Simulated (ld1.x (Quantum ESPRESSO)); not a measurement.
# Scattering properties, PAW potential for Bi

| Item | Value |
| --- | --- |
| Element | bismuth |
| Generator | ld1.x (Quantum ESPRESSO) 7.5 |
| Type | PAW |
| Functional | PBE |
| Relativity | scalar-relativistic |
| Frozen core | [Kr] 4d10 4f14 |
| Valence charge | 23 |
| Reference configuration | 5s2 5p6 5d10 6s1 6p4 |
| Partial waves | 5s (bound): rcut 1.20, rcutus 1.35 bohr; 6s (bound): rcut 1.20, rcutus 1.35 bohr; 5p (bound): rcut 1.30, rcutus 1.70 bohr; 6p (bound): rcut 1.30, rcutus 1.70 bohr; 5d (bound): rcut 1.60, rcutus 1.80 bohr; 5d channel at -0.84 Ry: rcut 1.60, rcutus 1.80 bohr |
| Local potential | all-electron potential smoothed inside 1.10 bohr (lloc = -2) |
| Core correction | a·sin(br)/r model core, default radius (core density twice the valence density) |
| Augmentation charge | BG, radius 1.05 bohr |

The phase is arctan(r·u′/u) with u = r·R(r), unwrapped; energies in Ry, scanned from -14 to 5 Ry. A pole is an energy at which the radial function vanishes at the test radius. The pseudo phase is shifted by a multiple of π to meet the all-electron one at the reference energy, and phase errors are pseudo minus all-electron; the curves can meet again beyond the range given. Levels narrower than the energy grid can be missing from the lists of poles.

Problem. For each channel, where are the poles, and over which energies does the pseudopotential scatter like the atom?

Solution.

```json
{"channel": "s", "radius (bohr)": "1.94", "reference energy (Ry)": "-1.14", "poles, all-electron": "-11.68, 3.69", "poles, pseudo": "-11.68, 2.49", "unbroken range about the reference energy with phases within 0.05 rad": "below 2.0", "phase error 1 Ry above the reference energy (rad)": "-0.013"}
{"channel": "p", "radius (bohr)": "1.94", "reference energy (Ry)": "-0.39", "poles, all-electron": "-7.00", "poles, pseudo": "-7.00", "unbroken range about the reference energy with phases within 0.05 rad": "the whole range", "phase error 1 Ry above the reference energy (rad)": "+0.004"}
{"channel": "d", "radius (bohr)": "1.94", "reference energy (Ry)": "-2.11", "poles, all-electron": "-1.36", "poles, pseudo": "-1.36, 4.04", "unbroken range about the reference energy with phases within 0.05 rad": "below 2.1", "phase error 1 Ry above the reference energy (rad)": "-0.000"}
```

The ghost test of this file was not conclusive. Its overlap operator is not positive definite in a basis up to 400 Ry (lowest eigenvalue s -0.23, p -0.01), so the file is unfit for use: the generalised eigenproblem breaks down once the basis is large enough, and its test numbers describe a broken file.

Phases in the p channel:

```
E (Ry)  all-electron  pseudo
-14.00         1.419   1.420
-13.52         1.416   1.416
-13.04         1.412   1.412
-12.56         1.408   1.408
-12.08         1.403   1.404
-11.60         1.398   1.399
-11.12         1.393   1.393
-10.64         1.386   1.387
-10.16         1.378   1.379
 -9.68         1.369   1.369
 -9.20         1.356   1.357
 -8.72         1.338   1.339
 -8.24         1.307   1.308
 -7.76         1.218   1.219
 -7.28        -0.814  -0.814
 -6.80        -1.652  -1.652
 -6.32        -1.722  -1.722
 -5.84        -1.754  -1.754
 -5.36        -1.777  -1.776
 -4.88        -1.797  -1.796
 -4.40        -1.817  -1.817
 -3.92        -1.839  -1.838
 -3.44        -1.863  -1.863
 -2.96        -1.893  -1.892
 -2.48        -1.929  -1.928
 -2.00        -1.974  -1.974
 -1.52        -2.036  -2.036
 -1.04        -2.123  -2.123
 -0.56        -2.255  -2.255
 -0.08        -2.467  -2.467
  0.40        -2.821  -2.818
  0.88        -3.324  -3.317
  1.36        -3.795  -3.784
  1.84        -4.101  -4.090
  2.32        -4.285  -4.274
  2.80        -4.401  -4.391
  3.28        -4.480  -4.469
  3.76        -4.537  -4.526
  4.24        -4.580  -4.569
  4.72        -4.614  -4.602
```

Timing: the calculation behind this needed 2 s on one thread (processor not recorded).
